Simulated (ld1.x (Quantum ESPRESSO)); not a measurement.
**Pseudopotential generation for Md (Z = 101): RRKJ, PBE, scalar-relativistic.**

mendelevium, norm-conserving RRKJ (Kleinman–Bylander form), made with ld1.x (Quantum ESPRESSO) 7.5 (PBE, scalar-relativistic). Core [Rn], reference 5f12 6d0 7s0 7p0 (charge +3). Waves: 7p (bound, empty): rc 2.90 bohr; 6d (bound, empty): rc 2.90 bohr; 5f (bound): rc 1.25 bohr; 7s (bound, empty): rc 2.80 bohr. Local part: the s channel. Core correction: none.

All-electron outer shells of the reference configuration (PBE, scalar-relativistic, ld1.x):

| shell | level (eV) | outermost node (bohr) | outermost maximum (bohr) |
| --- | --- | --- | --- |
| 6s | -91.98 | 0.65 | 1.12 |
| 6p | -53.85 | 0.75 | 1.35 |
| 5f | -35.78 | 0.36 | 0.80 |
| 7s | -24.91 | 1.43 | 2.64 |
| 6d | -23.59 | 0.88 | 1.91 |
| 7p | -17.26 | 1.81 | 3.40 |

Question: Does the generator finish with these settings?

Answer: Yes, a potential is produced and its reference levels are reproduced.

Question: Estimate the cutoffs (Ry, on a coarse ladder) from which the occupation-weighted sum of valence levels, in a spherical-Bessel basis at the reference potential, stays within 10 and 1 mRy of its value at 400 Ry.

Answer: 140 Ry and 180 Ry.

Question: What does a ghost test show?

Answer: No extra level below or beside the all-electron valence levels (p, d, f, s tested).

Its largest configuration-test error is -1181 meV (5f13 6d0 7s0 7p0), which is poor. 1 of 7 tests not solved or not reliable. Not counted: 5f14 6d0 7s0 7p0 (solver errors, printed error -2080 eV).

Timing: the run behind this took 3 s (wall time) on one thread (processor not recorded).
